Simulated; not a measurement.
The cluster BeC₄, relaxed as a triplet with UKS PBE0-D4/def2-TZVP, starting from the PBE0-D4/def2-TZVP geometry of the neutral singlet. Force threshold 0.02 eV/Å.

The relaxation made no stability test and no search for a lower SCF solution. At PBE0-D4/def2-TZVP a singlet of charge 0 lies 1.76 eV below the triplet, each at its own geometry. The structure comes from a short search, and lower isomers may exist.

Start:

```xyz
5

Be    0.820   -0.115   -0.412
C    -0.554   -0.217   -1.503
C    -0.268    0.167    0.919
C     0.919    0.166    1.319
C    -0.917   -0.001   -0.324
```

```tsv
step	energy (eV)	largest force component (eV/Å)	SCF passes
1	-4535.5287	4.660	83
2	-4535.7372	1.739	41
3	-4535.7899	0.278	64
4	-4535.8339	0.882	39
5	-4535.8623	0.885	30
6	-4535.8842	0.338	34
7	-4535.8898	0.067	32
8	-4535.8913	0.071	35
9	-4535.8913	0.004	39
```

Force components are those of the run's own axes.

End:

```xyz
5

Be    0.8779   -0.0032   -0.4576
C    -0.6061   -0.3340   -1.5122
C    -0.2838    0.2183    0.8766
C     0.9088    0.0601    1.3914
C    -0.8968    0.0588   -0.2982
```

By distances, no bond broke or formed. The bond that changes most is Be1–C2, from 1.76 to 1.85 Å (atoms count from 1).

No frequencies were taken in this run, so the end may be a saddle point.

Run time 20 s (4 threads of Arm Neoverse V1 on a shared host).
